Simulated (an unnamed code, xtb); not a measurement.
One start relaxed at several levels (xtb for GFN2-xTB, else the unnamed code in def2-TZVP; the unnamed code runs restricted): Cl2H4O2Si2 (intended: SMILES O[Si@H](Cl)O[SiH2]Cl), all coordinates scaled by 1.20.

```xyz
10

O      0.3275    -0.2816     2.2999
Si     0.1746    -1.3479     0.5418
Cl     2.4012    -1.4097    -0.6349
O     -1.3050    -0.5501    -0.6689
Si    -0.8017     1.4148    -1.0855
Cl     0.4621     1.5241    -3.2556
H      1.1492    -0.8621     2.9321
H     -0.2726    -3.0087     0.9358
H     -2.2870     2.3503    -1.2613
H      0.1518     2.1709     0.1967
```
Charge 0, spin multiplicity 1.

Bonds are judged by distance (1.2 times the sum of covalent radii, 1.32 for bridging hydrogen, 1.5 where pieces are held stiffly; atoms across a flat four-ring of two O, N, S or halogen bridges, and doubly bridged s-block atoms, are not joined).

```tsv
level	first stationary point	lowering from it (kcal/mol)	final structure	point group	Cl–Si bonds (Å)	O–Si bonds (Å)	O–H bonds (Å)	lowest mode (cm⁻¹)	rough cost (core-s, shared machine)
GFN2-xTB	very flat minimum (lowest mode 6 cm⁻¹; its symmetry is not resolved)	0.0	same bonds	C1	1.997 to 2.004	1.609 to 1.620	0.953	6	-
PBE	very flat minimum (lowest mode 5i cm⁻¹; its symmetry is not resolved)	0.0	same bonds	C1	2.061 to 2.067	1.634 to 1.648	0.969	5i	600
PBE0	very flat minimum (lowest mode 6i cm⁻¹; its symmetry is not resolved)	0.0	same bonds	C1	[?]	[?]	[?]	6i	1000
```

Q: Estimate the withheld PBE0 entries.

A: 
- PBE0, Cl–Si bonds (Å): 2.046 to 2.050
- PBE0, O–Si bonds (Å): 1.615 to 1.628
- PBE0, O–H bonds (Å): 0.958

GFN2-xTB: Another start of this set ends 0.15 kcal/mol lower at this level (same bonds; that end against this one: another conformation, Cl–Si–O–Si torsions 75/179° against 54/83°; C1).
